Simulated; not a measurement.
Reactions of C$_{2}$H$_{5}$FGeSi, SMILES `F[SiH2]C#[C][GeH3]`.

Program: an electronic-structure code. Geometries: PBE0-D4/def2-TZVP. ΔE: electronic, gas phase. CCSD(T)/CBS adds triple-zeta CCSD(T) − MP2 to the extrapolated MP2 energy (def2 sets, frozen cores). This one scheme is used for every species. DFT in def2-TZVPP. B3LYP here is the variant with VWN-RPA as its local correlation; programs differ in this. def2 core potentials past Kr. For Ge, Se, Te, W outer-core shells are correlated without core-valence functions, which leaves a few kJ/mol of doubt a bond. Scalar relativity is left out up to krypton. Each species was taken in one conformer, which may not be the lowest.

| reaction | ωB97X-V (kJ/mol) | B3LYP-D4 (kJ/mol) | PBE0-D4 (kJ/mol) | B2PLYP (kJ/mol) |
| --- | --- | --- | --- | --- |
| `F[SiH2]C#[C][GeH3]` + `C[N]=[W](=[O])([OH])[O]C` → `O[SiH2]C#[C][GeH3]` + `C[N]=[W](=[O])([F])[O]C` | 9 | 10 | 9 | 11 |
| `F[SiH2]C#[C][GeH3]` + `CC#CS` → `CC#C[S][GeH3]` + `C#C[SiH2]F` | -31 | -35 | -35 | -31 |
| `F[SiH2]C#[C][GeH3]` + `C[SiH2]N[SiH2]Cl` → `C[SiH2][NH][GeH3]` + `F[SiH2]C#C[SiH2]Cl` | 50 | 49 | 50 | 48 |
| `F[SiH2]C#[C][GeH3]` + `F[SiH](F)S` → `F[SiH2]S[SiH](F)F` + `C#[C][GeH3]` | -30 | -27 | -31 | -22 |
| `F[SiH2]C#[C][GeH3]` + `CC=S` → `C[C](=S)[GeH3]` + `C#C[SiH2]F` | 35 | 33 | 34 | 37 |
| `F[SiH2]C#[C][GeH3]` + `[GeH3][TeH]` → `[GeH3][Te][GeH3]` + `C#C[SiH2]F` | -49 | -53 | -55 | -48 |
| `F[SiH2]C#[C][GeH3]` + `c1ccccc1` → `[GeH3][c]1ccccc1` + `C#C[SiH2]F` | 35 | 34 | 35 | 38 |
| `F[SiH2]C#[C][GeH3]` + `CC=[Se]` → `C[C]([GeH3])=[Se]` + `C#C[SiH2]F` | 33 | 31 | 32 | 35 |
| `F[SiH2]C#[C][GeH3]` + `N[SiH2][SiH3]` → `F[SiH2]N[SiH2][SiH3]` + `C#[C][GeH3]` | -41 | -40 | -37 | -37 |
| `F[SiH2]C#[C][GeH3]` + `O[SiH2][SiH3]` → `F[SiH2]O[SiH2][SiH3]` + `C#[C][GeH3]` | -91 | -91 | -83 | -89 |

(1) Give the CCSD(T)/CBS values in the same order. (Estimate.)

Largest T1 diagnostic: 0.020, for `C[N]=[W](=[O])([OH])[O]C`.

## Answers

(1) The program gave: 15, -31, 50, -28, 31, -53, 32, 29, -41, -91 kJ/mol.

Wall times of runs on species here (6 to 15 atoms): PBE0-D4/def2-TZVPP single point (25 runs), 1 to 13 s each on 2 to 4 threads, plus one NVIDIA H100 GPU for 3 of the runs; PBE0-D4/def2-TZVP vibrational analysis (19 runs), 28 s to 9 min each on 2 to 4 threads, plus one NVIDIA H100 GPU for 4 of the runs. They ran on various AMD EPYC, Arm Neoverse and Intel Xeon processors (where recorded). Some hosts and some GPUs were shared, so the times are rough. The program was a development build.
